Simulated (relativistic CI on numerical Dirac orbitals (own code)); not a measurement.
Calculated at this level of theory: Dirac-Coulomb-Breit CI, KLI orbitals optimised for each configuration, model QED, unscaled Slater integrals (own radial code, finite nucleus).

The strongest absorption lines from the ground level of an ion, among the configurations computed and to levels below about 2450 eV (vacuum wavelength in Å, gf): 7.3547 (0.84), 12.764 (0.0034), 17.071 (0.85), 17.294 (1.2), 17.437 (0.35), 18.517 (0.009), 19.108 (0.0052), 30.301 (0.017).

Task: Which ion is it?
A. Cm⁷⁷⁺
B. No⁸¹⁺
C. Cm⁷⁵⁺
D. Cm⁷³⁺

Result: C. Cm⁷⁵⁺ has 21 electrons and the ground level 3s2.3p6.3d3 2D_3/2; the strongest line goes to 3s2.3p5.3d4 2F°_5/2. The pattern of lines fixes the number of electrons, and along that sequence the line energies rise steadily with the charge (about as its square where n changes within one kind of shell, about linearly where n is kept but much faster in heavy ions where fine structure, which grows about as Z⁴, sets the gap, and irregularly where shells cross), which fixes Z. Configurations outside the model, such as inner-shell arrays, can give stronger lines. At this charge energies of transitions that change n are usually good to better than 1 %, and those within a shell (Δn = 0) to a few per cent.

LS names give the leading component of a level, which can be under half, so a name can repeat, a term be missing and a line seem to break the LS rules.

Time and hardware: the calculation behind this took 2.1 s of wall time on one thread of Arm Neoverse N1. The host was shared with other jobs, which can slow a run.
